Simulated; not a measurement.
One composition, many first guesses: SiCBr4. Multiplicity 1 throughout.

Level of theory: PBE-D3(BJ)/def2-TZVP, restricted.

|  | start | first stationary point | final structure | point group | ΔE (kcal/mol) |
|---|---|---|---|---|---|
| A | trans-bent | minimum | network as at the start; three-dimensional, 5 bonds (4 Br with 1 neighbour, 1 C with 3 neighbours, 1 Si with 3 neighbours) BrC(Br)=[Si](Br)Br | Cs | 0.0 |
| B | three ligands on one centre, atom Si1 | not proven a minimum | network as at the start; three-dimensional, 5 bonds (4 Br with 1 neighbour, 1 C with 2 neighbours, 1 Si with 4 neighbours) Br[C][Si](Br)(Br)Br | Cs | 7.1 |
| C | direct bond, ends staggered | minimum | network as at the start; three-dimensional, 5 bonds (4 Br with 1 neighbour, 1 C with 3 neighbours, 1 Si with 3 neighbours) BrC(Br)=[Si](Br)Br | Cs | 0.0 |
| D | two intended bridges, planar ring | minimum | three-dimensional, 6 bonds (2 Br with 1 neighbour, 2 Br with 2 neighbours, 1 C with 3 neighbours, 1 Si with 3 neighbours) | Cs | 48.3 |
| E | two intended bridges, folded | minimum | three-dimensional, 6 bonds (3 Br with 1 neighbour, 1 Br with 2 neighbours, 1 C with 4 neighbours, 1 Si with 3 neighbours) | C1 | 17.6 |

ΔE is the electronic energy of the final structure above the lowest one found. Bonds are judged by distance (1.2 times the sum of covalent radii, 1.32 for bridging hydrogen, 1.5 where pieces are held stiffly; atoms across a flat four-ring of two O, N, S or halogen bridges, and doubly bridged s-block atoms, are not joined). An optimiser finds the nearest stationary point, so a lower structure may exist.
B: The multiplicity was held at 1; other spin states were not compared, and one may lie lower.
D: The run left the plane of its flat start without a push: numerical noise or an electronic solution of lower symmetry broke it.
